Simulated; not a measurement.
Reactions of Cl2FH3OSi2, SMILES `O[SiH2][Si](F)(Cl)Cl`.

Gas-phase electronic energies from the program, PBE0-D4/def2-TZVP geometries. CBS: MP2 limit from def2 TZ/QZ plus the TZ coupled-cluster correction, frozen cores. This one scheme is used for every species. For Ge outer-core shells are correlated without core-valence functions, which leaves a few kJ/mol of doubt a bond. Scalar relativity is left out up to krypton. Each species was taken in one conformer, which may not be the lowest.

**Question.** Order these by ΔE at CCSD(T)/CBS, lowest first. (An estimate is asked.)
A. `O[SiH2][Si](F)(Cl)Cl` + `[CH3][AlH][SiH2]C` → `O[SiH2][SiH](F)Cl` + `C[SiH2][Al]([CH3])[Cl]`
B. `O[SiH2][Si](F)(Cl)Cl` + GeH₄ → `F[Si](Cl)(Cl)[GeH3]` + `O[SiH3]`
C. `O[SiH2][Si](F)(Cl)Cl` + H₂ → `O[SiH2][SiH](F)Cl` + HCl
D. `O[SiH2][Si](F)(Cl)Cl` + `C[SiH](N)O` → `C[SiH](O)N[SiH2]O` + `F[SiH](Cl)Cl`
E. `O[SiH2][Si](F)(Cl)Cl` + `C#C` → `C#C[Si](F)(Cl)Cl` + `O[SiH3]`
F. `O[SiH2][Si](F)(Cl)Cl` + `O[SiH2]O` → `O[SiH2]O[Si](F)(Cl)Cl` + `O[SiH3]`
G. `O[SiH2][Si](F)(Cl)Cl` + H₂ → `O[SiH2][SiH](Cl)Cl` + H–F
H. `O[SiH2][Si](F)(Cl)Cl` → `O[SiH](F)[SiH](Cl)Cl`

**Answer.** F (-139.4 kJ/mol), D (-92.9 kJ/mol), A (-75.8 kJ/mol), E (-46.0 kJ/mol), B (-22.5 kJ/mol), H (-9.9 kJ/mol), C (+84.6 kJ/mol), G (+117.4 kJ/mol).

Largest T1 diagnostic: 0.013, for `C#C`.

Wall-clock times of runs on species here (2 to 15 atoms): PBE0-D4/def2-TZVP relaxation (19 runs), 0.15 to 86 s each on 2 to 4 threads, plus one NVIDIA H100 GPU for 2 of the runs; PBE0-D4/def2-TZVP vibrational analysis (14 runs), 0.15 s to 3.4 min each on 2 to 4 threads. They ran on various AMD EPYC and Arm Neoverse processors (where recorded). Some hosts and some GPUs were shared with other jobs. The program was a development build.
